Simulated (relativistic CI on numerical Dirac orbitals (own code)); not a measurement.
# Radial parameters of Rn XLVII

Method of calculation: Dirac-Coulomb-Breit CI, orbitals from a KLI potential per configuration, QED by a radiative potential, unscaled Slater integrals (own radial code, finite nucleus).

Slater integrals F^k, G^k are unscaled and averaged over j, outside the closed core [Ar] 3d10; ζ comes from projecting the Hamiltonian with its Breit term on Σ l·s of the shell.

- 4s²4p⁶4d⁴: F^2(4d,4d) = 294030, F^4(4d,4d) = 200370, ζ(4d) = 131930 cm⁻¹; <r>(4d) = 0.3397, <r^2>(4d) = 0.1321 (bohr units).
- 4s²4p⁶4d³4f: F^2(4d,4d) = 293850, F^4(4d,4d) = 200250, ζ(4d) = 131790, F^2(4d,4f) = 297040, F^4(4d,4f) = 192780, G^1(4d,4f) = 292570, G^3(4d,4f) = 205740, G^5(4d,4f) = 152420, ζ(4f) = 26140 cm⁻¹; <r>(4d) = 0.34, <r^2>(4d) = 0.1323, <r>(4f) = 0.3137, <r^2>(4f) = 0.1111 (bohr units).
- 4s²4p⁵4d⁵: ζ(4p) = 1.0755e+06, F^2(4d,4d) = 293960, F^4(4d,4d) = 200330, F^2(4p,4d) = 293900, G^1(4p,4d) = 362420, G^3(4p,4d) = 232580, ζ(4d) = 131510 cm⁻¹; <r>(4p) = 0.3399, <r^2>(4p) = 0.1311, <r>(4d) = 0.3398, <r^2>(4d) = 0.1321 (bohr units).

(1) Give the Racah parameters of the d shell in 4s²4p⁶4d⁴.

Averages of the first 10 configurations, taken without configuration mixing, which lowers the lowest level and can move excited configurations by several eV; other configurations of the list can lie among them:

```tsv
Configuration	Parity	States	Average energy above the lowest level (eV)
4s²4p⁶4d⁴	even	210	102.3
4s²4p⁶4d³4f	odd	1680	376.4
4s²4p⁵4d⁵	odd	1512	410.9
4s4p⁶4d⁵	even	504	692.1
4s4p⁶4d⁴4f	odd	5880	963.6
4s²4p⁶4d³5s	even	240	836.2
4s²4p⁶4d³5d	even	1200	1097.9
4s²4p⁶4d³5g	even	2160	1306.3
4p⁶4d⁶	even	210	1287.5
4p⁵4d⁷	odd	720	1592.2
```

Answers

(1) B = F²/49 − 5F⁴/441 = 3729 cm⁻¹ and C = 35F⁴/441 = 15903 cm⁻¹.

Time and hardware: the run behind this needed 1.3 s of wall time on one thread of Arm Neoverse V2. The host was shared with other jobs, which can slow a run.
